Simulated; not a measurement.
Results of a calculation; reference values are marked as such.
Q: All-electron atom: Bh4+ in [Rn] 5f14 6d3. Level of theory: scalar-relativistic Kohn-Sham, BLYP, spin-polarised, spherical densities, finite nucleus; open shells are filled with parallel spins first (spin-orbit coupling, left out, can overturn this in heavy ions); Fermi nuclear charge, rms radius 5.97 fm (estimated from 0.836 A^(1/3) + 0.57 fm) (a radial shooting solver on a logarithmic mesh with Libxc functionals). Some entries of the table are withheld. Estimate them.

orbital,occ.,eigenvalue (hartree),<1/r> (bohr^-1),<r> (bohr)
1s down,1,-6244.387,166.8,0.01069
1s up,1,-6244.386,166.8,0.01069
2s up,1,-1244.393,39.42,0.04483
2s down,1,-1244.389,39.42,0.04483
2p up,3,-964.8771,29.47,0.04411
2p down,3,-964.8740,29.47,0.04411
3s up,1,-330.0936,14.21,0.1165
3s down,1,-330.0925,14.21,0.1165
3p up,3,-254.9550,11.50,0.1247
3p down,3,-254.9539,11.50,0.1247
3d up,5,-204.7230,10.43,0.1146
3d down,5,-204.7208,10.43,0.1146
4s up,1,-92.68724,6.229,0.2489
4s down,1,-92.68451,6.229,0.2489
4p up,3,-68.31941,5.191,0.2757
4p down,3,-68.31697,5.191,0.2757
4d up,5,-49.18236,4.661,0.2847
4d down,5,-49.17944,4.661,0.2847
4f up,7,-30.73282,4.313,0.2720
4f down,7,-30.73005,4.313,0.2720
5s up,1,-23.87921,2.928,0.4964
5s down,1,-23.87245,2.928,0.4965
5p up,3,-15.88635,2.434,0.5695
5p down,3,-15.88049,2.434,0.5695
5d up,5,-9.08955,2.064,0.6490
5d down,5,-9.08376,2.064,0.6487
6s up,1,-5.12346,1.282,1.051
6s down,1,-5.09268,1.289,1.046
6p up,3,-3.13650,0.9905,1.313
6p down,3,-3.07957,0.9984,1.305
5f up,7,-2.86513,(1),0.8286
5f down,7,-2.85015,(2),0.8240
6d up,3,(3),0.6940,1.819
6d down,0,(4),0.6906,1.835

A: 
(1) 5f up <1/r> (bohr^-1): 1.576
(2) 5f down <1/r> (bohr^-1): 1.583
(3) 6d up eigenvalue (hartree): -1.58094
(4) 6d down eigenvalue (hartree): -1.50976

Cost: the calculation behind this needed 0.5 s on one thread (processor not recorded).
